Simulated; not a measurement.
The numbers below are computed, except where a source is named.
Species: the lawrencium ion Lr+. Configuration: [Rn] 5f14 7s1.5 6d0.5 (fractional occupations, a model configuration). Level of theory: Dirac Kohn-Sham, revPBE, spin-unpolarised, spherical densities, point nucleus; open shells fill j = l - 1/2 first (a radial shooting solver on a logarithmic mesh with Libxc functionals).

Unscreened Slater integrals over Kohn-Sham orbitals (cm^-1). Large and small components are both included. Empty in this configuration: 6d5/2.

\begin{tabular}{lr}
integral & value \\ \hline
F0(6d3/2,6d3/2) & 76838 \\
F2(6d3/2,6d3/2) & 39033 \\
F0(6d3/2,7s1/2) & 66983 \\
G2(6d3/2,7s1/2) & 27110 \\
F0(6d3/2,5f7/2) & 98776 \\
F2(6d3/2,5f7/2) & 27838 \\
G3(6d3/2,5f7/2) & 10878 \\
G5(6d3/2,5f7/2) & 8142.4 \\
F0(6d3/2,5f5/2) & 99159 \\
F2(6d3/2,5f5/2) & 26954 \\
G1(6d3/2,5f5/2) & 13185 \\
G3(6d3/2,5f5/2) & 9954.5 \\
F0(6d3/2,6d5/2) & 73764 \\
F2(6d3/2,6d5/2) & 37265 \\
G2(6d3/2,6d5/2) & 37134 \\
G4(6d3/2,6d5/2) & 24075 \\
F0(7s1/2,7s1/2) & 61539 \\
F0(7s1/2,5f7/2) & 78226 \\
G3(7s1/2,5f7/2) & 3959.7 \\
F0(7s1/2,5f5/2) & 78431 \\
G3(7s1/2,5f5/2) & 3680.5 \\
F0(7s1/2,6d5/2) & 65141 \\
G2(7s1/2,6d5/2) & 28547 \\
F0(5f7/2,5f7/2) & 198380 \\
F2(5f7/2,5f7/2) & 97739 \\
F4(5f7/2,5f7/2) & 63747 \\
F6(5f7/2,5f7/2) & 46809 \\
F0(5f7/2,5f5/2) & 201690 \\
F2(5f7/2,5f5/2) & 99500 \\
F4(5f7/2,5f5/2) & 64956 \\
G2(5f7/2,5f5/2) & 99299 \\
G4(5f7/2,5f5/2) & 64851 \\
G6(5f7/2,5f5/2) & 47649 \\
F0(5f7/2,6d5/2) & 92145 \\
F2(5f7/2,6d5/2) & 23931 \\
F4(5f7/2,6d5/2) & 11589 \\
G1(5f7/2,6d5/2) & 11543 \\
G3(5f7/2,6d5/2) & 8678.1 \\
G5(5f7/2,6d5/2) & 6531.1 \\
F0(5f5/2,5f5/2) & 205150 \\
F2(5f5/2,5f5/2) & 101450 \\
F4(5f5/2,5f5/2) & 66318 \\
F0(5f5/2,6d5/2) & 92454 \\
F2(5f5/2,6d5/2) & 23107 \\
F4(5f5/2,6d5/2) & 10972 \\
G1(5f5/2,6d5/2) & 10228 \\
G3(5f5/2,6d5/2) & 7889.5 \\
G5(5f5/2,6d5/2) & 5990.3 \\
F0(6d5/2,6d5/2) & 71049 \\
F2(6d5/2,6d5/2) & 35963 \\
F4(6d5/2,6d5/2) & 23280 \\
\end{tabular}

The run behind this took 0.42 s (wall time) on one thread (processor not recorded).
